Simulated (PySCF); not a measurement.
# Ionisation energy of Fr⁸⁰⁺ by level of theory

Fr⁸⁰⁺ [He] 2s2 2p3 [2p1/2^2 2p3/2^1, M_J = 3/2] → Fr⁸¹⁺ [He] 2s2 2p2 [2p1/2^2, M_J = 0], as a difference of total energies. Calculation: PySCF 2.14, in an even-tempered Gaussian basis (16 s from 74 bohr⁻², ratio 2.4; 13 p from 97 bohr⁻², ratio 2.4; 5 d from 320 bohr⁻², ratio 2.6; 4 f from 480 bohr⁻², ratio 2.6); the two-component X2C-1e Hamiltonian. Correlated levels: nothing frozen; the 22 highest virtual spinors dropped. "Screened" scales the spin-orbit matrix elements by Boettger's factors to mimic the two-electron term; Breit and QED terms are absent.

```tsv
method	ionisation energy (eV)
GHF (spin-free)	24501.9
GMP2 (spin-free)	24502.3
GHF (screened spin-orbit)	23598.7
GMP2 (screened spin-orbit)	23599.2
```

For this ion Breit and QED terms and the two-electron picture change, all absent here, outweigh the correlation shift from GHF to GMP2.

The spin-free rows relax to the high-spin LS determinant and lack the spin-orbit shift.

The labels give the starting determinants; with spin-orbit coupling the two ends relaxed to ⟨J²⟩ = 3.75, ⟨L²⟩ = 2.65, ⟨S²⟩ = 1.45 and ⟨J²⟩ = 0.00, ⟨L²⟩ = 1.33, ⟨S²⟩ = 1.33.

For comparison: 23570 ± 150 eV (theoretical estimate listed by NIST; NIST Atomic Spectra Database, ionization energies).
